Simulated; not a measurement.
All-electron atom: Bh2+ in [Rn] 5f14 6d(up 2.5, down 1.5) 7s(up 0.5, down 0.5) (fractional occupations, a model configuration). Calculated with a radial shooting solver on a logarithmic mesh with Libxc functionals: scalar-relativistic Kohn-Sham, PBE, spin-polarised, spherical densities, finite nucleus; Fermi nuclear charge, rms radius 5.97 fm (estimated from 0.836 A^(1/3) + 0.57 fm).

Local quantities along the radius. ELF = 1/(1 + alpha^2) is the electron localisation function; alpha = (tau - tau_W)/tau_unif compares the Pauli kinetic energy density with that of the uniform gas (summed over spins); 4 pi r^2 rho is in e/bohr; r v_xc is r times the local exchange-correlation potential of spin up (hartree bohr). tau is taken from the large components.

r (bohr)     ELF    alpha  4 pi r^2 rho   r v_xc
0.0005477  1.000  0.01269         26.26  -0.1610
0.0006427  1.000  0.01388         31.63  -0.1705
0.0007482  1.000  0.01523         37.57  -0.1806
0.0008711  1.000  0.01684         44.41  -0.1921
0.001022   1.000  0.01891         52.66  -0.2058
0.00119    1.000  0.02132         61.55  -0.2205
0.001397   0.999  0.02450         72.00  -0.2379
0.001626   0.999  0.02833         82.92  -0.2562
0.001893   0.999  0.03324         94.66  -0.2761
0.002221   0.998  0.04005         107.6  -0.2988
0.002586   0.998  0.04875         120.2  -0.3216
0.00301    0.996  0.06063         132.4  -0.3454
0.003532   0.994  0.07829         144.2  -0.3709
0.004112   0.990   0.1026         153.6  -0.3951
0.004787   0.981   0.1384         160.5  -0.4185
0.005618   0.963   0.1959         164.3  -0.4414
0.00654    0.927   0.2807         164.1  -0.4608
0.007675   0.850   0.4198         160.1  -0.4781
0.008935   0.723   0.6190         153.7  -0.4915
0.0104     0.558   0.8901         146.4  -0.5026
0.01221    0.408    1.203         140.8  -0.5131
0.01421    0.339    1.395         140.4  -0.5273
0.01654    0.351    1.358         147.2  -0.5588
0.01941    0.446    1.114         162.8  -0.6208
0.0226     0.580   0.8506         183.5  -0.6965
0.02631    0.694   0.6643         204.3  -0.7712
0.03088    0.750   0.5775         218.8  -0.8353
0.03594    0.734   0.6023         219.4  -0.8748
0.04218    0.630   0.7662         205.9  -0.8907
0.04911    0.468    1.066         187.1  -0.8878
0.05717    0.356    1.344         175.2  -0.8907
0.06709    0.386    1.262         180.3  -0.9542
0.0781     0.532   0.9381         199.4   -1.077
0.09092    0.666   0.7083         216.6   -1.190
0.1067     0.690   0.6704         213.1   -1.247
0.1242     0.573   0.8628         186.5   -1.232
0.1458     0.376    1.288         155.0   -1.179
0.1697     0.347    1.373         145.6   -1.205
0.1975     0.514   0.9718         157.8   -1.364
0.2318     0.682   0.6834         167.6   -1.506
0.2699     0.696   0.6612         150.5   -1.526
0.3142     0.552   0.9014         112.3   -1.425
0.3687     0.323    1.448         76.91   -1.271
0.4292     0.328    1.432         64.47   -1.266
0.4997     0.539   0.9257         65.47   -1.417
0.5864     0.646   0.7404         63.96   -1.507
0.6826     0.602   0.8136         54.32   -1.493
0.8011     0.506   0.9884         40.85   -1.418
0.9326     0.459    1.086         30.13   -1.351
1.086      0.478    1.046         22.27   -1.305
1.274      0.509   0.9823         15.83   -1.253
1.483      0.487    1.026         10.83   -1.180
1.727      0.411    1.198         7.012   -1.088
2.026      0.324    1.445         4.283  -0.9905
2.359      0.272    1.635         2.618  -0.9011
2.746      0.236    1.799         1.518  -0.7967
3.223      0.180    2.133        0.7591  -0.6599
3.752      0.106    2.898        0.3312  -0.5544
4.403      0.040    4.880        0.1095  -0.4823
5.125      0.010    9.980       0.02898  -0.3774
5.967      0.001    26.01      0.005539  -0.2434
7.002      0.000    95.36     0.0006475  -0.1273

On this mesh the ELF has minima near r = 0.014, 0.057, 0.17, 0.37, 0.93 bohr, which separate the shells, and maxima near 0.031 (0.75), 0.11 (0.69), 0.27 (0.70), 0.59 (0.65), 1.3 (0.51).

Timing: the run behind this needed 0.48 s of wall time on one thread (processor not recorded).
